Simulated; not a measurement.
Reaction (cleavage of the Sn–Si bond): `CC[SiH2][SnH3]` + `CCN` → `CC[NH][SnH3]` + `CC[SiH3]`

Program: an electronic-structure code. Geometries: PBE0-D4/def2-TZVP. ΔE: electronic, gas phase. CBS: MP2 limit from def2 TZ/QZ plus the TZ coupled-cluster correction, frozen cores. DFT in def2-TZVPP. Elements past krypton have def2 core potentials. For Sn outer-core shells are correlated without core-valence functions, which leaves a few kJ/mol of doubt a bond. Each species was taken in one conformer, which may not be the lowest.

Is it downhill or uphill in electronic energy at CCSD(T)/CBS, and by how much? (Estimate.)

The program gave: Uphill: ΔE = +37.8 kJ/mol.

What do these levels give: r2SCAN-D4, PBE, MP2/def2-TZVPP, CCSD/def2-TZVPP, HF/def2-QZVPP, CCSD/CBS(def2)? (An estimate is asked.)

Computed: r2SCAN-D4 43.6, PBE 49.8, MP2/def2-TZVPP 33.5, CCSD/def2-TZVPP 36.3, HF/def2-QZVPP 28.8, CCSD/CBS(def2) 38.3 kJ/mol.

Largest T1 diagnostic among the species: 0.012.

In def2-TZVPP, CCSD(T) changes the Hartree–Fock value by +5.7 kJ/mol (the triples alone add −0.4 kJ/mol) and MP2 changes it by +3.4 kJ/mol.

Wall-clock times of runs on species here: PBE0-D4/def2-TZVP vibrational analysis (3 runs), 47 s to 3.5 min each. They ran on 2 to 4 threads of Arm Neoverse V2 (where recorded). Some shared hosts; development build.
